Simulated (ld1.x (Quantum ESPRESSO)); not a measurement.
## protactinium (Pa): RRKJ pseudisation with LDA (PZ), non-relativistic reference atom.

| Item | Value |
| --- | --- |
| Element | protactinium (Pa) |
| Generator | ld1.x (Quantum ESPRESSO) 7.5 |
| Type | norm-conserving RRKJ (Kleinman–Bylander form) |
| Functional | LDA (PZ) |
| Relativity | non-relativistic |
| Frozen core | [Xe] 4f14 5d10 |
| Valence charge | 13 |
| Reference configuration | 5f2 6s2 6p6 6d1 7s2 7p0 |
| Partial waves | 6s (bound): rc 3.15 bohr; 6d (bound): rc 3.90 bohr; 5f (bound): rc 1.75 bohr; 6p (bound): rc 3.05 bohr |
| Local potential | the p channel |
| Core correction | a·sin(br)/r model core, default radius (core density twice the valence density) |
| rho0 | 0.005 |

Occupied shells without a wave of their own: 7s. They enter only through the test configuration that unscreens the potential, and ld1.x also counts them in the model core charge.

(1) Is a potential produced?

Results:

(1) No. ld1.x (Quantum ESPRESSO) 7.5 stopped with "run_pseudo: Errors in PS-KS equation": the pseudo-atom solver did not find the valence states with the expected number of nodes, which is the usual sign of a ghost state. Before that it printed "Warning: n=2, l=0 expected 1 nodes, found 2".

Run time: the run behind this lasted 0.38 s of wall time on one thread (processor not recorded).
